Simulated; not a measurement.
Reactions of CH5AlBFO, SMILES `C[BH][Al]([OH])[F]`.

Program: an electronic-structure code. Geometries: PBE0-D4/def2-TZVP. ΔE: electronic, gas phase. CCSD(T)/CBS adds triple-zeta CCSD(T) − MP2 to the extrapolated MP2 energy (def2 sets, frozen cores). Functionals use def2-TZVPP. For Se outer-core shells are correlated without core-valence functions, which leaves a few kJ/mol of doubt a bond. Scalar relativity is left out up to krypton. Each species was taken in one conformer, which may not be the lowest.

```csv
reaction,r2SCAN-D4 (kJ/mol),HF/CBS(def2) (kJ/mol),MP2/CBS(def2) (kJ/mol)
`C[BH][Al]([OH])[F]` + `C[SeH]` → `[OH][Al]([F])[SeH]` + `CBC`,-206,-205,-209
`C[BH][Al]([OH])[F]` + `C[SiH](N)N` → `[CH3][Al]([OH])[F]` + `CB[SiH](N)N`,-2,7,1
`C[BH][Al]([OH])[F]` + `ClC1O[SiH2]1` → `C[BH][AlH][F]` + `O[Si@@H]1O[C@@H]1Cl`,31,22,32
`C[BH][Al]([OH])[F]` + `CC#CC[SiH3]` → `CBCC#CC` + `[OH][Al]([F])[SiH3]`,-60,-34,-51
```

Problem. Give the CCSD(T)/CBS values in the same order. (An estimate is asked.)

Solution. Computed: -199, 2, 31, -49 kJ/mol.

Largest T1 diagnostic: 0.014, for `ClC1O[SiH2]1`.

Wall times of runs on species here: PBE0-D4/def2-TZVP vibrational analysis (12 runs), 43 s to 9.6 min each. They ran on 2 to 4 threads of various AMD EPYC and Arm Neoverse processors (where recorded). Some shared hosts; development build.
